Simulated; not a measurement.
Th+, configuration [Rn] 6d1 7s2.

Method: Dirac Kohn-Sham, relativistic LDA (MacDonald-Vosko exchange, VWN5 correlation), spin-unpolarised, spherical densities, finite nucleus; open shells fill j = l - 1/2 first; Fermi nuclear charge, rms radius 5.7848 fm; computed with a radial shooting solver on a logarithmic mesh with Libxc functionals.

Energy parts (eV):
part                       energy
total                  -719642.25
kinetic                 866151.49
electron-nucleus      -1844423.25
Hartree                 269042.37
exchange-correlation    -10412.87

Orbitals (lengths in bohr, moments of r in powers of bohr; r(max) is where P^2 peaks):
| orbital | occ. | eigenvalue (eV) | <r^4> | r(max) | <r> | <r^2> |
|---|---|---|---|---|---|---|
| 1s1/2 | 2 | -108824.6 | 2.246e-07 | 0.008504 | 0.01418 | 0.0002815 |
| 2s1/2 | 2 | -20186.46 | 0.00003078 | 0.05046 | 0.05875 | 0.004158 |
| 2p1/2 | 2 | -19478.43 | 0.00001768 | 0.03620 | 0.04769 | 0.002876 |
| 2p3/2 | 4 | -16098.67 | 0.00003206 | 0.04484 | 0.05758 | 0.004041 |
| 3s1/2 | 2 | -5067.868 | 0.001094 | 0.1421 | 0.1527 | 0.02685 |
| 3p1/2 | 2 | -4740.997 | 0.0009292 | 0.1317 | 0.1436 | 0.02414 |
| 3p3/2 | 4 | -3965.950 | 0.001435 | 0.1489 | 0.1614 | 0.03028 |
| 3d3/2 | 4 | -3436.069 | 0.0009115 | 0.1145 | 0.1393 | 0.02275 |
| 3d5/2 | 6 | -3275.927 | 0.001034 | 0.1192 | 0.1446 | 0.02440 |
| 4s1/2 | 2 | -1278.817 | 0.02251 | 0.3166 | 0.3328 | 0.1252 |
| 4p1/2 | 2 | -1131.543 | 0.02300 | 0.3125 | 0.3313 | 0.1251 |
| 4p3/2 | 4 | -931.3877 | 0.03434 | 0.3464 | 0.3673 | 0.1533 |
| 4d3/2 | 4 | -693.0220 | 0.03651 | 0.3342 | 0.3649 | 0.1535 |
| 4d5/2 | 6 | -655.7640 | 0.04087 | 0.3441 | 0.3758 | 0.1626 |
| 4f5/2 | 6 | -341.5555 | 0.04571 | 0.2939 | 0.3677 | 0.1589 |
| 4f7/2 | 8 | -332.0123 | 0.04833 | 0.2982 | 0.3732 | 0.1636 |
| 5s1/2 | 2 | -287.7983 | 0.4217 | 0.6624 | 0.6998 | 0.5476 |
| 5p1/2 | 2 | -231.3663 | 0.5130 | 0.6830 | 0.7299 | 0.5985 |
| 5p3/2 | 4 | -185.1515 | 0.7741 | 0.7549 | 0.8091 | 0.7348 |
| 5d3/2 | 4 | -102.0741 | 1.366 | 0.8223 | 0.9141 | 0.9493 |
| 5d5/2 | 6 | -95.2360 | 1.546 | 0.8466 | 0.9426 | 1.009 |
| 6s1/2 | 2 | -52.9608 | 9.891 | 1.415 | 1.536 | 2.633 |
| 6p1/2 | 2 | -36.5332 | 15.87 | 1.544 | 1.712 | 3.288 |
| 6p3/2 | 4 | -28.5717 | 25.87 | 1.729 | 1.930 | 4.184 |
| 6d3/2 | 1 | -10.0140 | 131.8 | 2.311 | 2.793 | 8.959 |
| 6d5/2 | 0 | -9.3815 | 154.6 | 2.403 | 2.907 | 9.706 |
| 7s1/2 | 2 | -10.2048 | 341.1 | 3.351 | 3.716 | 15.40 |

The highest occupied level is 6d3/2 at -10.014 eV. Summed over all electrons, <r^2> = 88.87 bohr^2, which gives a Langevin (diamagnetic) susceptibility term of -70.4 x 10^-6 cm^3/mol. The density falls to 0.001 e/bohr^3 at r = 5.09 bohr.

Run time: the calculation behind this needed 0.2 s of wall time on one thread (processor not recorded).
